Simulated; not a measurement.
Species: Ir3+. Configuration: [Kr] 4d10 4f14 5s1.75 5p6 5d6.25 (fractional occupations, a model configuration). All-electron calculation, scalar-relativistic Kohn-Sham, PBE, spin-polarised, spherical densities, finite nucleus; open shells are filled with parallel spins first (spin-orbit coupling, left out, can overturn this in heavy ions); Fermi nuclear charge, rms radius 5.4032 fm. Program: a radial shooting solver on a logarithmic mesh with Libxc functionals.

Unscreened Slater integrals over Kohn-Sham orbitals (eV). They are taken over the spin-up orbitals. Empty in this configuration: 6s.

F0(5d,5d): 16.073
F2(5d,5d): 8.4344
F4(5d,5d): 5.6098
F0(5d,5p): 18.220
F2(5d,5p): 9.0734
G1(5d,5p): 10.894
G3(5d,5p): 6.7587
F0(5d,4f): 20.668
F2(5d,4f): 4.8846
F4(5d,4f): 2.2889
G1(5d,4f): 1.6700
G3(5d,4f): 1.5459
G5(5d,4f): 1.2294
F0(5d,6s): 11.974
G2(5d,6s): 2.9757
F0(5p,5p): 21.762
F2(5p,5p): 11.760
F0(5p,4f): 26.730
F2(5p,4f): 8.3860
G2(5p,4f): 3.3478
G4(5p,4f): 2.7896
F0(5p,6s): 12.640
G1(5p,6s): 1.0981
F0(4f,4f): 46.614
F2(4f,4f): 22.934
F4(4f,4f): 14.556
F6(4f,4f): 10.521
F0(4f,6s): 13.540
G3(4f,6s): 0.46103
F0(6s,6s): 10.340

Derived for the open shells (J is the average intra-shell exchange parameter used in DFT+U). 5d: Racah B = F2/49 - 5 F4/441 = 0.1085 eV, C = 35 F4/441 = 0.4452 eV, C/B = 4.10, F4/F2 = 0.665, J = (F2 + F4)/14 = 1.003 eV.

Timing: the calculation behind this took 0.38 s (wall time) on one thread (processor not recorded).
